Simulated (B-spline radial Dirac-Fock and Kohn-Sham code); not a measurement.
## X-ray scattering factor of Eu³⁴⁺

System: Eu³⁴⁺, configuration [Ar] 3d10 4s1.

The run's input, task.json:

```json
{"items": [{
  "Z": 63,
  "q": 34,
  "cfg": [[1, 0, 2], [2, 0, 2], [2, 1, 6], [3, 0, 2], [3, 1, 6], [3, 2, 10], [4, 0, 1]],
  "A": 153,
  "rrms": 5.1115,
  "do": ["scatter"],
  "s": [0.0, 0.05, 0.06, 0.08, 0.1, 0.13, 0.16, 0.21, 0.26, 0.33, 0.42, 0.53, 0.67, 0.85, 1.08, 1.36, 1.72, 2.18, 2.76, 3.49, 4.41, 5.58, 7.05],
  "pz": [0, 0.1, 0.2, 0.3, 0.4, 0.5, 0.6, 0.8, 1.0, 1.2, 1.4, 1.6, 1.8, 2.0, 2.5, 3.0, 4.0, 5.0, 7.0, 10.0, 15.0, 20.0, 30.0, 40.0, 60.0, 100.0],
  "hv_scatter": [1000, 5000, 17479.3, 30000, 50000, 100000, 200000, 500000]
}]}
```

Run with: `python xray_run.py task.json out`

Model: Dirac-Fock orbitals of the configuration average with a finite nucleus. Program: a radial atomic solver. f₀ is the Fourier transform of the spherical electron density, S the Waller-Hartree incoherent function, and s = sin θ/λ. The electron scattering factor follows from the Mott-Bethe formula f_e = 0.023934 Å⁻¹·(Z − f₀)/s².

```
s (Å⁻¹)      f₀       S  f_e (Å)
      0  29.000   0.000        –
   0.05  28.973   0.028  325.759
   0.06  28.961   0.040  226.299
   0.08  28.932   0.071  127.405
    0.1  28.893   0.110   81.631
   0.13  28.820   0.185   48.406
   0.16  28.728   0.279   32.042
   0.21  28.534   0.473   18.705
   0.26  28.292   0.712   12.289
   0.33  27.874   1.111    7.720
   0.42  27.215   1.715    4.855
   0.53  26.248   2.549    3.131
   0.67  24.815   3.702    2.036
   0.85  22.758   5.255    1.333
   1.08  19.996   7.276    0.882
   1.36  16.741   9.684    0.599
   1.72  13.098  12.477    0.404
   2.18   9.621  15.399    0.269
   2.76   6.992  18.240    0.176
   3.49   5.414  20.853    0.113
   4.41   4.363  23.140    0.072
   5.58   3.270  25.035    0.046
   7.05   2.230  26.406    0.029
```

f₀ starts at the number of electrons, 29, and has fallen to half at s ≈ 1.58 Å⁻¹. The sum of ⟨r²⟩ over the electrons is 1.453 bohr². For an ion f_e diverges as s goes to zero, because of the net charge.

Values without a named source are computed, but for edge energies of neutral atoms, which are taken from tables.
